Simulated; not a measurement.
MoO2(NHtBu)2 (C₈H₂₀MoN₂O₂), relaxed as a singlet with RKS PBE-D4/def2-SVP, starting from the GFN2-xTB geometry. Force threshold 0.03 eV/Å.

In the def2 sets Mo takes a core potential; there is no spin–orbit coupling.

Start:

Cartesian coordinates in Å:
```
Mo -0.200 -1.391 0.581
O 1.263 -1.671 -0.108
O -0.997 -2.566 1.414
N -1.458 -0.823 -0.743
C -1.257 -0.635 -2.172
C -0.965 -2.006 -2.808
C -2.511 -0.017 -2.807
C -0.060 0.297 -2.382
H -2.433 -1.093 -0.588
H -0.750 -1.907 -3.869
H -0.102 -2.450 -2.302
H -1.820 -2.669 -2.683
H -3.364 -0.686 -2.701
H -2.350 0.164 -3.867
H -2.749 0.929 -2.324
H 0.827 -0.149 -1.932
H -0.253 1.262 -1.914
H 0.121 0.452 -3.443
N -0.080 0.063 1.819
C 1.083 0.855 2.189
C 1.729 1.408 0.915
C 0.665 2.016 3.103
C 2.081 -0.059 2.922
H -0.711 0.023 2.623
H 2.610 1.997 1.159
H 2.024 0.578 0.272
H 1.020 2.040 0.382
H -0.077 2.637 2.604
H 1.525 2.634 3.350
H 0.236 1.639 4.030
H 2.321 -0.908 2.273
H 1.638 -0.440 3.842
H 2.995 0.476 3.169
```

```
step  energy (eV)  largest force component (eV/Å)  SCF passes
   1  -17527.2262                           4.661          27
   2  -17527.8846                           0.614          31
   3  -17527.9141                           0.139          24
   4  -17527.9208                           0.109          24
   5  -17527.9264                           0.072          23
   6  -17527.9292                           0.058          24
   7  -17527.9329                           0.043          23
   8  -17527.9352                           0.054          23
   9  -17527.9365                           0.067          23
  10  -17527.9378                           0.035          24
  11  -17527.9387                           0.027          24
  12  -17527.9390                           0.023          24
  13  -17527.9393                           0.013          24
  14  -17527.9394                           0.011          24
```

Force components are those of the run's own axes.

End:

Cartesian coordinates in Å:
```
Mo -0.109 -1.628 0.611
O 1.416 -1.987 -0.085
O -0.842 -2.926 1.448
N -1.370 -1.136 -0.795
C -1.241 -0.660 -2.188
C -1.258 -1.878 -3.136
C -2.435 0.265 -2.489
C 0.073 0.116 -2.356
H -2.334 -1.443 -0.603
H -1.201 -1.560 -4.198
H -0.398 -2.544 -2.923
H -2.189 -2.466 -3.005
H -3.398 -0.276 -2.372
H -2.389 0.644 -3.530
H -2.440 1.134 -1.800
H 0.947 -0.515 -2.096
H 0.084 1.015 -1.708
H 0.189 0.449 -3.406
N 0.093 -0.201 1.926
C 1.114 0.833 2.196
C 1.847 1.199 0.897
C 0.398 2.075 2.759
C 2.120 0.284 3.230
H -0.553 -0.289 2.722
H 2.632 1.954 1.101
H 2.331 0.310 0.446
H 1.143 1.629 0.156
H -0.339 2.466 2.029
H 1.125 2.880 2.988
H -0.141 1.833 3.700
H 2.639 -0.609 2.826
H 1.602 -0.014 4.165
H 2.884 1.046 3.490
```

By distances, no bond broke or formed. The bond that changes most is Mo1–O2, from 1.64 to 1.71 Å (atoms count from 1).

The force fell under the threshold at step 11, but the optimiser went on. No frequencies were taken in this run, so the end may be a saddle point.

Hardware: 4 threads of Intel Xeon Platinum 8488C on a shared host. Wall time 61 s, peak host memory 0.67 GiB.
